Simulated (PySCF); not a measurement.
**A series of related compounds**

GIAO PBE0/pcSseg-1 with x2c-TZVPall-2c (s decontracted) on the heavy atoms, X2C, PBE0-D3(BJ)/def2-SVP geometries, gas phase, PySCF. M is the heaviest atom of each compound, L the lightest kind of atom bonded to it; the spin change is spin–orbit less spin-free X2C; one conformer each, equivalent atoms averaged; a dash stands where the basis or a missing run makes a value unusable.

Known, with spin–orbit coupling:
| compound | M | σ(M), ppm | δ(M), ppm (reference) | L | σ(L), ppm | spin change at L, ppm | size of Vzz(M), au | ρ(M) less the first compound's, bohr⁻³ |
| --- | --- | --- | --- | --- | --- | --- | --- | --- |
| Pt(allyl)Me(PH3) | Pt | 8445 | -6059 (PtCl6(2-)) | C | 127.0 | +2.7 | 4.65 | – |

Q: Fill in the table for: Pt(allyl)Cl(PH3).

A: 
```tsv
compound	M	σ(M), ppm	δ(M), ppm (reference)	L	σ(L), ppm	spin change at L, ppm	size of Vzz(M), au	ρ(M) less the first compound's, bohr⁻³
Pt(allyl)Cl(PH3)	Pt	8181	-5794 (PtCl6(2-))	C	130.3	+7.9	2.93	-12.7
```

Run times: 4 timed runs behind this (inputs of 14 to 17 atoms) needed 2.6 to 13 min of wall time each, on one thread of Arm Neoverse V1 or Arm Neoverse V2. The hosts were shared with other jobs, which can slow a run.
